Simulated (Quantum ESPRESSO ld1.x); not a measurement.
All-electron atom: Np XC in [He] 2s2.

Calculated with ld1.x of Quantum ESPRESSO 7.5: Dirac Kohn-Sham, LDA (Slater exchange, Perdew-Zunger correlation), spin-unpolarised, spherical densities, point nucleus.

Energy parts (eV):
part                   energy
total                 -336379
kinetic                462911
electron-nucleus      -804516
Hartree                  7564
exchange-correlation    -2338

Orbitals (lengths in bohr, moments of r in powers of bohr; <r^-3> diverges for s and p1/2):
| orbital | occ. | eigenvalue (eV) | <r> | <r^-3> | small-component weight |
|---|---|---|---|---|---|
| 1s1/2 | 2 | -131601 | 0.01338 | - | 1.31e-01 |
| 2s1/2 | 2 | -33194.1 | 0.05357 | - | 3.31e-02 |
| 2p1/2 | 0 | -32866.6 | 0.04297 | - | 3.29e-02 |
| 2p3/2 | 0 | -28404.8 | 0.05255 | 40930 | 2.83e-02 |
| 3s1/2 | 0 | -14037.6 | 0.1279 | - | 1.40e-02 |

The highest occupied level is 2s1/2 at -33194 eV. Summed over all electrons, <r^2> = 0.007423 bohr^2, which gives a Langevin (diamagnetic) susceptibility term of -0.00588 x 10^-6 cm^3/mol.

Cost: the calculation behind this needed 0.78 s (wall time) on one thread (processor not recorded).
